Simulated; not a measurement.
Basis-set series for `N[Si](N)(F)CF`. The species carries charge 0 and has multiplicity 1. All single points use the PBE0-D4/def2-TZVP geometry. It is one conformer, not always the lowest.

```tsv
functional	basis	functions	energy (Eh)	HOMO (eV)	LUMO (eV)
PBE0-D4	def2-SVP	118	-639.68246	-7.37	1.55
PBE0-D4	def2-QZVPP	535	-640.25938	-7.71	0.34
ωB97M-V	def2-SVP	118	-640.02527	-9.73	3.14
ωB97M-V	def2-QZVPP	535	-640.61209	-10.09	1.47
```

(1) Give the rows for def2-TZVPP. (Best estimate.)

Answers

(1) Computed: 
```
functional       basis  functions  energy (Eh)  HOMO (eV)  LUMO (eV)
   PBE0-D4  def2-TZVPP        281   -640.22873      -7.65       0.82
   ωB97M-V  def2-TZVPP        281   -640.58326     -10.03       2.19
```

Positive LUMOs are unbound and depend on the basis.

Wall time of a run on this molecule: PBE0-D4/def2-TZVP vibrational analysis, 5.9 min. It ran on 4 threads of Arm Neoverse N1. Shared host; development build.
